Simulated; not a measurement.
Abridged output of a molecular run:

```
Functional definition: HF
  name "HF"
  cite "Fock, Z. Phys. 61, 126 (1930) doi:10.1007/BF01340294"
  parent pbe
  exchange = exact_x
  correlation = 0
2745 factors; integrals over basis functions are off by at most 1.5e-3 eV
mean field evaluation 1: about -45370.9050 eV, gradient 4.5e1 eV
mean field evaluation 2: about -45370.9292 eV, gradient 4.5e1 eV
mean field evaluation 4: about -45377.3807 eV, gradient 6.2e0 eV
mean field evaluation 8: about -45377.4942 eV, gradient 9.2e-2 eV
mean field evaluation 16: about -45377.4679 eV, gradient 1.6e0 eV
mean field -45377.49427650 eV, -1667.5921566909 hartree, gradient 1.2e-6 eV, S^2 0.000000; 0 other end points of the search recorded, 0 dependent functions left out; unrestricted orbitals would lower it
27 core orbitals not correlated: weight in the atoms' cores, before any rotation towards them, 1.000 or more for the frozen orbitals, at most 0.000 for the correlated occupied ones
reference -45377.49427650 eV, -1667.5921566909 hartree; 38, 38 occupied and 207, 207 virtual orbitals, 2745 factors
second order -51.76447122 eV of doubles, -0.00000000 eV of singles
cycle   1  -52.45462345 eV  change   -6.9e-1 eV  update   1.7e-1
cycle   2  -53.87532788 eV  change    -1.4e0 eV  update   5.4e-2
cycle   3  -54.17613598 eV  change   -3.0e-1 eV  update   2.3e-2
cycle   4  -54.17817101 eV  change   -2.0e-3 eV  update   6.8e-3
cycle   5  -54.18148168 eV  change   -3.3e-3 eV  update   2.6e-3
cycle   6  -54.18176419 eV  change   -2.8e-4 eV  update   7.6e-4
cycle   7  -54.18166050 eV  change    1.0e-4 eV  update   2.6e-4
cycle   8  -54.18176719 eV  change   -1.1e-4 eV  update   9.2e-5
cycle   9  -54.18177449 eV  change   -7.3e-6 eV  update   3.8e-5
perturbative correction -2.30697513 eV, -0.0847797724 hartree
Total energy: -45433.98302612 eV, -1669.6680799503 hartree
```

Its atoms:

Cartesian coordinates in Å:
```
Cl 2.112 2.490 -0.489
Si 0.587 1.194 -0.957
Cl -0.023 1.638 -2.868
C -0.824 1.444 0.218
C -2.144 1.262 -0.197
C -3.190 1.374 0.706
C -2.930 1.669 2.036
C -1.623 1.854 2.462
C -0.578 1.742 1.559
C 1.246 -0.537 -0.921
C 2.356 -0.902 -1.684
C 2.836 -2.200 -1.655
C 2.211 -3.153 -0.861
C 1.108 -2.805 -0.097
C 0.628 -1.503 -0.127
H -2.358 1.040 -1.237
H -4.211 1.234 0.369
H -3.749 1.760 2.741
H -1.418 2.091 3.500
H 0.440 1.898 1.900
H 2.852 -0.164 -2.306
H 3.699 -2.472 -2.252
H 2.588 -4.169 -0.838
H 0.620 -3.547 0.524
H -0.235 -1.238 0.474
```

(1) Which basis set was used?
A. def2-SVPD
B. def2-QZVPP
C. def2-SVP
D. def2-TZVPPD

(2) Write the keys of the input that set method, charge and spin (a neutral closed shell needs none for the last two).

Answers

(1) C. It gives 272 functions.

(2) 
```yaml
correlation: {method: ccsd_t}
```

Wall-clock times of runs on this molecule (25 atoms): CCSD(T)/def2-SVP single point, 6 s; CCSD(T)/def2-TZVPP single point, 1.7 min. They ran on one NVIDIA H100 GPU, with 11 threads of AMD EPYC 7R13. The hosts were shared with other jobs. The program was a development build.
